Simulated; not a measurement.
Computed with an electronic-structure code on PBE0-D4/def2-TZVP structures; ΔE is electronic, products minus reactants. CCSD(T)/CBS adds triple-zeta CCSD(T) − MP2 to the extrapolated MP2 energy (def2 sets, frozen cores). This one scheme is used for every species. DFT in def2-TZVPP. B3LYP here is the variant with VWN-RPA as its local correlation; programs differ in this. HSE06 is defined as in plane-wave codes. Each species was taken in one conformer, which may not be the lowest. Close contacts that the SMILES don't draw, and that count in the energies: Cl···B 2.15 Å in `BC(F)Cl`.

Reaction (ligand exchange at a B–C bond): `BC(F)Cl` + `N#CO` → `BOC#N` + `FCCl`

`BC(F)Cl`:

Cartesian coordinates in Å:
```
B -0.824 -0.208 -0.194
C 0.700 0.074 -0.150
F 1.202 1.230 -0.598
Cl 0.198 0.236 1.644
H -1.191 -1.338 -0.109
H -1.553 0.702 -0.429
H 1.468 -0.696 -0.164
```

`N#CO`:

Cartesian coordinates in Å:
```
N 1.447 -0.689 -0.211
C 0.441 -0.127 -0.170
O -0.665 0.537 -0.182
H -1.223 0.279 0.563
```

`BOC#N`:

Cartesian coordinates in Å:
```
B 0.906 -0.411 0.068
O -0.078 0.388 0.617
C -1.203 0.611 0.027
N -2.223 0.846 -0.453
H 0.715 -0.917 -0.992
H 1.883 -0.518 0.734
```

`FCCl`:

```xyz
5

F    -1.063   -0.581    0.613
C    -0.025    0.106    0.080
Cl    0.784   -0.859   -1.159
H     0.703    0.321    0.862
H    -0.399    1.012   -0.396
```

| level | ΔE (kJ/mol) | difference from CCSD(T)/CBS |
| --- | --- | --- |
| LDA (SPW92) | -86.1 | 30.6 |
| PBE-D4 | -94.3 | 22.4 |
| revPBE-D4 | -94.2 | 22.5 |
| BLYP-D4 | -111.0 | 5.7 |
| B97M-V | -109.8 | 6.9 |
| PBE0-D4 | -102.8 | 13.9 |
| B3LYP-D4 | -116.9 | -0.2 |
| r2SCANh-D4 | -105.0 | 11.7 |
| r2SCAN0-D4 | -108.3 | 8.4 |
| HSE06-D4 | -102.5 | 14.2 |
| BHLYP-D4 | -127.8 | -11.1 |
| CAM-B3LYP-D4 | -122.2 | -5.5 |
| ωB97X-V | -116.0 | 0.7 |
| ωB97M-V | -110.1 | 6.6 |
| B2PLYP | -119.9 | -3.2 |
| PBE-QIDH | -111.5 | 5.2 |
| PBE | -96.0 | 20.7 |
| revPBE | -99.3 | 17.4 |
| BLYP | -115.0 | 1.7 |
| r2SCAN | -102.9 | 13.8 |
| B3LYP | -119.8 | -3.1 |
| r2SCANh | -105.3 | 11.4 |
| r2SCAN0 | -108.7 | 8.0 |
| HSE06 | -103.8 | 12.9 |
| CAM-B3LYP | -123.6 | -6.9 |
| LC-ωPBE | -112.8 | 3.9 |
| RPA@PBE/def2-TZVPP | -116.9 | -0.2 |
| MP2/def2-SVP | -121.1 | -4.4 |
| CCSD(T)/def2-SVP | -120.4 | -3.7 |
| HF/def2-TZVPP | -151.3 | -34.6 |
| MP2/def2-TZVPP | -115.6 | 1.1 |
| SCS-MP2/def2-TZVPP | -123.8 | -7.1 |
| CCSD/def2-TZVPP | -122.7 | -6.0 |
| CCSD(T)/def2-TZVPP | -116.4 | 0.3 |
| HF/def2-QZVPP | -152.9 | -36.2 |
| MP2/def2-QZVPP | -116.2 | 0.5 |
| SCS-MP2/def2-QZVPP | -124.6 | -7.9 |
| HF/CBS(def2) | -153.1 | -36.4 |
| MP2/CBS(def2) | -115.8 | 0.9 |
| CCSD/CBS(def2) | -122.9 | -6.2 |
| CCSD(T)/CBS | -116.7 | 0 |

What do rigid-rotor, harmonic-oscillator terms from PBE0-D4/def2-TZVP frequencies (298.15 K, 1 bar) make of the CCSD(T)/CBS value? (An estimate is asked.)

The program gave: ΔZPE = +4.9 kJ/mol, ΔH = -112.6 kJ/mol, ΔS = 5 J/(mol·K), ΔG = -114.2 kJ/mol.

Largest T1 diagnostic among the species: 0.016.

In def2-TZVPP, CCSD(T) changes the Hartree–Fock value by +34.9 kJ/mol (the triples alone add +6.3 kJ/mol) and MP2 changes it by +35.7 kJ/mol. At CCSD(T), def2-SVP lies −3.7 kJ/mol from the extrapolated value and def2-TZVPP +0.3 kJ/mol. Leaving LDA and LC-ωPBE aside and taking each functional with its dispersion term where it has one, the values spread over 33.6 kJ/mol, from BHLYP-D4 to revPBE-D4. LDA lies +9.9 kJ/mol from PBE without D4.

CCSD(T)/CBS has its own doubt, a few kJ/mol and more with outer-core shells, so smaller differences from it don't rank the levels.

Wall-clock times of runs on species here (4 to 7 atoms): BLYP-D4/def2-TZVPP single point (4 runs), 0.5 to 2.1 s each on 2 to 4 threads; BHLYP-D4/def2-TZVPP single point (4 runs), 0.6 to 2.3 s each on 2 to 4 threads; PBE0-D4/def2-TZVPP single point (4 runs), 0.6 to 2.6 s each on 2 to 4 threads; wB97M-V/def2-TZVPP single point (4 runs), 2.4 to 8.5 s each on 2 to 4 threads; MP2/def2-QZVPP single point (2 runs), 9 to 13 s each on 2 threads; PBE0-D4/def2-TZVP vibrational analysis (4 runs), 9.5 to 77 s each on 2 to 4 threads. They ran on various AMD EPYC and Arm Neoverse processors. The hosts were shared, and the program was a development build.
